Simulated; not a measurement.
Reactions of CH₃FGeO₂ (`[OH][Ge]1([F])[CH2][O]1`).

Gas-phase electronic energies from the program, PBE0-D4/def2-TZVP geometries. CCSD(T)/CBS is the MP2 limit (def2-TZVPP, def2-QZVPP) plus CCSD(T) − MP2 in def2-TZVPP, frozen cores. This one scheme is used for every species, atoms too. Functionals use def2-TZVPP. B3LYP here is the variant with VWN-RPA as its local correlation; programs differ in this. No spin–orbit coupling; open shells (•) take unrestricted orbitals. Spin–orbit coupling would lower the free atoms: a little for C, F, O; clearly for Ge. Bonds to Ge are less sure, by a few kJ/mol each and by 10 to 20 or more in all where they break to atoms, as the def2 sets lack core-valence functions. Scalar relativity is left out up to krypton. One conformer a species, not always the lowest.

| reaction | CCSD/CBS(def2) (kcal/mol) | B3LYP-D4 (kcal/mol) | ωB97M-V (kcal/mol) | r2SCAN-D4 (kcal/mol) | CCSD(T)/CBS(def2) (kcal/mol) |
| --- | --- | --- | --- | --- | --- |
| `[OH][Ge]1([F])[CH2][O]1` → C• + F• + Ge• + 3 H• + 2 O• | 692.4 | 696.1 | 702.7 | 708.7 | 709.3 |
| `[OH][Ge]1([F])[CH2][O]1` + H₂ → `[F][GeH]1[CH2][O]1` + H₂O | -0.7 | 0.3 | 0.5 | 1.4 | 0.1 |
| `[OH][Ge]1([F])[CH2][O]1` + H₂S → `[F][Ge]1([SH])[CH2][O]1` + H₂O | -5.4 | -5.8 | -5.1 | -5.7 | -6.0 |
| `[OH][Ge]1([F])[CH2][O]1` + H₂ → `[OH][GeH]1[CH2][O]1` + H–F | 5.6 | 7.7 | 7.8 | 9.0 | 6.2 |
| `[OH][Ge]1([F])[CH2][O]1` + H–F → `[F][Ge]1([F])[CH2][O]1` + H₂O | -3.3 | -4.4 | -4.2 | -4.5 | -3.1 |
| `[OH][Ge]1([F])[CH2][O]1` + NH₃ → `[NH2][Ge]1([OH])[CH2][O]1` + H–F | 6.7 | 8.9 | 8.6 | 9.5 | 6.5 |

Largest T1 diagnostic: 0.014, for `[F][GeH]1[CH2][O]1`.

Wall times of runs on species here (2 to 10 atoms): PBE0-D4/def2-TZVPP single point (11 runs), 0.05 to 4.6 s each; B3LYP-D4/def2-TZVPP single point (11 runs), 0.1 to 7 s each; MP2/def2-QZVPP single point (6 runs), 9.5 to 32 s each; CCSD(T)/def2-TZVPP single point (11 runs), 0.1 s to 2.8 min each. They ran on 2 to 4 threads of various AMD EPYC and Arm Neoverse processors (where recorded). Some hosts were shared with other jobs. The program was a development build.
